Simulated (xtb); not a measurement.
The xtb input:
```
$ xtb mol.xyz --gfn 2 --etemp 10000 --json

# file mol.xyz
3

F     -1.22261386    -0.51635383    -0.00299560
S     -0.00426607     0.57046599    -0.00656447
F      1.23019799    -0.49780793     0.01466578
```

**Question.** What does this run give for the HOMO-LUMO gap, partial charges in atom order, total energy (a free energy at this electronic temperature), dipole moment?

**Answer.** 
| Item | Result |
|---|---|
| HOMO-LUMO gap | 2.79 eV |
| partial charges in atom order | F1 -0.23, S2 0.45, F3 -0.23 |
| total energy (a free energy at this electronic temperature) | -12.7145 Eh |
| dipole moment | 1.59 D |
